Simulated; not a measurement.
The same hydrolysis along the group C, Si, Ge, Sn.

Program: an electronic-structure code. Geometries: PBE0-D4/def2-TZVP. ΔE: electronic, gas phase. CCSD(T)/CBS is the MP2 limit (def2-TZVPP, def2-QZVPP) plus CCSD(T) − MP2 in def2-TZVPP, frozen cores. This one scheme is used for every species. def2 core potentials past Kr. For Ge, Sn outer-core shells are correlated without core-valence functions, which leaves a few kJ/mol of doubt a bond. Scalar relativity is left out up to krypton. One conformer a species, not always the lowest. Close contacts that the SMILES don't draw, and that count in the energies: O···B 1.68 Å in `BCO`.

```json
{"reaction": "`BCO` + H₂O → `OCO` + BH₃", "CCSD(T)/CBS(def2) (kJ/mol)": "?"}
{"reaction": "`B[SiH2]O` + H₂O → `O[SiH2]O` + BH₃", "CCSD(T)/CBS(def2) (kJ/mol)": "-133"}
{"reaction": "`[BH2][GeH2][OH]` + H₂O → `[OH][GeH2][OH]` + BH₃", "CCSD(T)/CBS(def2) (kJ/mol)": "-43"}
{"reaction": "`[BH2][SnH2][OH]` + H₂O → `[OH][SnH2][OH]` + BH₃", "CCSD(T)/CBS(def2) (kJ/mol)": "-37"}
```

Q: Fill in the missing values. (An estimate is asked.)

A: Computed: `BCO` + H₂O → `OCO` + BH₃: +53.6 kJ/mol.

Largest T1 diagnostic: 0.014, for `[OH][SnH2][OH]`.

Wall times of runs on species here (3 to 8 atoms): PBE0-D4/def2-TZVPP single point (10 runs), 0.2 to 2.9 s each; PBE0-D4/def2-TZVP vibrational analysis (9 runs), 0.8 to 89 s each. They ran on 2 to 4 threads of various AMD EPYC and Arm Neoverse processors (where recorded). Some hosts were shared, and the program was a development build.
